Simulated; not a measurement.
Calculated with an electronic-structure code (gas phase, PBE0-D4/def2-TZVP geometries, no zero-point term in ΔE). CCSD(T)/CBS is the MP2 limit (def2-TZVPP, def2-QZVPP) plus CCSD(T) − MP2 in def2-TZVPP, frozen cores. DFT in def2-TZVPP. HSE06 is defined as in plane-wave codes. One conformer a species, not always the lowest.

Reaction (redistribution): `CC[Si]O` + `N[Si](N)(F)Cl` → `CC[Si]Cl` + `N[Si](N)(O)F`

| level | ΔE (eV) |
| --- | --- |
| HSE06-D4 | -0.08 |
| HF/def2-SVP | -0.16 |

What does CCSD(T)/CBS give? (An estimate is asked.)

The program gave: -0.09 eV. The listed levels differ from it by 0.01, -0.07 eV.

Largest T1 diagnostic among the species: 0.013.

In def2-TZVPP, CCSD(T) changes the Hartree–Fock value by +0.07 eV (the triples alone add +0.01 eV) and MP2 changes it by +0.08 eV. From BLYP to BHLYP (50 % exact exchange), in def2-TZVPP and without D4, ΔE moves by −0.04 eV.

CCSD(T)/CBS has its own doubt, a few kJ/mol and more with outer-core shells, so smaller differences from it don't rank the levels.

Wall times of runs on species here: PBE0-D4/def2-TZVP vibrational analysis (4 runs), 71 s to 2.5 min each. They ran on 2 to 4 threads of various Arm Neoverse and Intel Xeon processors (where recorded). Some shared hosts; development build.
